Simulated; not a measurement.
Excited configurations of Po II: one electron is placed in a higher orbital outside [Hg] 6p2. The ground configuration is [Hg] 6p3. Method: scalar-relativistic Kohn-Sham, BLYP, spin-polarised, spherical densities, finite nucleus; open shells are filled with parallel spins first (spin-orbit coupling, left out, can overturn this in heavy ions); Fermi nuclear charge, rms radius 5.5628 fm; computed with a radial shooting solver on a logarithmic mesh with Libxc functionals. Excitation = E - E(ground); binding = E(ion) - E, where the ion is the core of charge +2; n* = 2/sqrt(2 binding) in atomic units, and the quantum defect is n - n*.

| outer orbital | excitation (eV) | binding (eV) | n* | eigenvalue (eV) | <r> (bohr) |
|---|---|---|---|---|---|
| 5f | 13.684 | 3.805 | 3.782 | -2.425 | 7.188 |
| 6d | 10.189 | 7.300 | 2.730 | -4.938 | 4.423 |
| 6f | 14.720 | 2.770 | 4.433 | -1.971 | 12.06 |
| 7s | 8.706 | 8.783 | 2.489 | -6.768 | 4.898 |
| 7p | 11.188 | 6.301 | 2.939 | -4.818 | 6.289 |
| 7d | 13.494 | 3.995 | 3.691 | -3.040 | 9.310 |
| 7f | 15.488 | 2.001 | 5.215 | -1.521 | 18.54 |

The Delta-SCF ionisation energy is 17.489 eV (NIST Atomic Spectra Database: 19 eV, semi-empirical). Self-interaction in the functional shifts the binding energies and quantum defects, so they are the method's values and not measured ones. Open shells are spherical and high-spin; term and fine-structure splittings are not resolved. Spin-orbit splitting is averaged out at the scalar-relativistic level.

Timing: 9 timed runs behind this needed 0.28 to 2.2 s of wall time each (median 0.31 s), on one thread (processor not recorded).
